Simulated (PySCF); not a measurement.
Bonds (- single, = double, # triple, : aromatic): C1-O2, O2-Si3, Si3-O4, O4-C5, Si3-C6, C6-C7, C7-C8, C8-C9, C9-C6. C1 carries H10, H11, H12; Si3 carries H13; C5 carries H14, H15, H16; C6 carries H17; C7 carries H18, H19; C8 carries H20, H21; C9 carries H22, H23. H18, H20, H23 are cis to Si3 on the ring; H19, H21, H22 are trans to Si3 on the ring.

All values are calculated (PySCF): GIAO PBE0/pcSseg-1 shieldings, geometry: GFN2-xTB. Equivalent nuclei averaged, no relativistic terms, no solvent model, a single conformation.

Problem. List the cross peaks expected in HSQC, COSY and HMBC spectra.

Solution. 

HSQC (one-bond C–H):
```csv
δH,δC
3.81 (H10/H11/H12/H14/H15/H16),51.8 (C1/C5)
2.37 (H18/H23),21.7 (C7/C9)
2.27 (H21),22.5 (C8)
1.97 (H20),22.5 (C8)
1.87 (H19/H22),21.7 (C7/C9)
1.81 (H17),21.3 (C6)
```

COSY cross peaks (H two or three bonds apart, from the bond graph; peaks can be absent where the dihedral angle is near 90°):
```csv
δH,δH
4.79 (H13),1.81 (H17)
2.37 (H18/H23),2.27 (H21)
2.37 (H18/H23),1.97 (H20)
2.37 (H18/H23),1.87 (H19/H22)
2.37 (H18/H23),1.81 (H17)
2.27 (H21),1.97 (H20)
2.27 (H21),1.87 (H19/H22)
1.97 (H20),1.87 (H19/H22)
1.87 (H19/H22),1.81 (H17)
```

HMBC (two and three bonds, from the bond graph):
```csv
δH,δC
4.79 (H13),"51.8 (C1/C5), 21.7 (C7/C9), 21.3 (C6)"
2.37 (H18/H23),"22.5 (C8), 21.7 (C7/C9), 21.3 (C6)"
2.27 (H21),"21.7 (C7/C9), 21.3 (C6)"
1.97 (H20),"21.7 (C7/C9), 21.3 (C6)"
1.87 (H19/H22),"22.5 (C8), 21.7 (C7/C9), 21.3 (C6)"
1.81 (H17),"22.5 (C8), 21.7 (C7/C9)"
```

Chemical shifts δ = σref − σ; TMS for ¹H and ¹³C, all at this level.

Shifts are as computed. Against solution values, carbons near 30 ppm lie about +3 ppm off and those near 130 ppm about +5 ppm. Of 1211 compounds with measured shifts, 218 miss one by over three times the rms of a fit or turn the order of signals round; such compounds aren't used in these exercises.

Time and hardware: the PBE0/pcSseg-1 NMR shielding run behind this (23 atoms in its input) took 57 s on one thread of Arm Neoverse V1, with a peak memory of 0.96 GiB. The host was shared with other jobs.
